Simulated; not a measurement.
`C=CO[SiH2][SiH3]` + `C#CCO` → `C#CCOC=C` + `O[SiH2][SiH3]`  (substitution at a C–O bond)

Program: an electronic-structure code. Geometries: PBE0-D4/def2-TZVP. ΔE: electronic, gas phase. CCSD(T)/CBS adds triple-zeta CCSD(T) − MP2 to the extrapolated MP2 energy (def2 sets, frozen cores). This one scheme is used for every species. DFT in def2-TZVPP. Each species was taken in one conformer, which may not be the lowest.

```
      level  ΔE (kJ/mol)
LDA (SPW92)        -21.1
    ωB97X-V        -13.9
     r2SCAN        -16.4
    LC-ωPBE        -14.6
```

Problem. What does CCSD(T)/CBS give? (An estimate is asked.)

Solution. The program gave: -15.1 kJ/mol. The listed levels differ from it by -6.0, 1.2, -1.3, 0.5 kJ/mol.

Largest T1 diagnostic among the species: 0.013.

In def2-TZVPP, CCSD(T) changes the Hartree–Fock value by −6.2 kJ/mol (the triples alone add −1.1 kJ/mol) and MP2 changes it by −9.0 kJ/mol. At CCSD(T), def2-SVP lies +4.0 kJ/mol from the extrapolated value and def2-TZVPP +0.5 kJ/mol. Leaving LDA and LC-ωPBE aside and taking each functional with its dispersion term where it has one, the values, not all of them listed here, spread over 6.4 kJ/mol, from B97M-V to BHLYP-D4. LDA lies −6.2 kJ/mol from PBE without D4.

CCSD(T)/CBS has its own doubt, a few kJ/mol and more with outer-core shells, so smaller differences from it don't rank the levels.

Wall times of runs on species here (8 to 13 atoms): LC-wPBE/def2-TZVPP single point (2 runs), 1.1 to 3.3 s each on 4 threads; PBE0-D4/def2-TZVP vibrational analysis (4 runs), 42 s to 3.8 min each on 2 to 4 threads. They ran on AMD EPYC 7R13 or Arm Neoverse V1 (where recorded). Some hosts were shared, so the times are rough. The program was a development build.
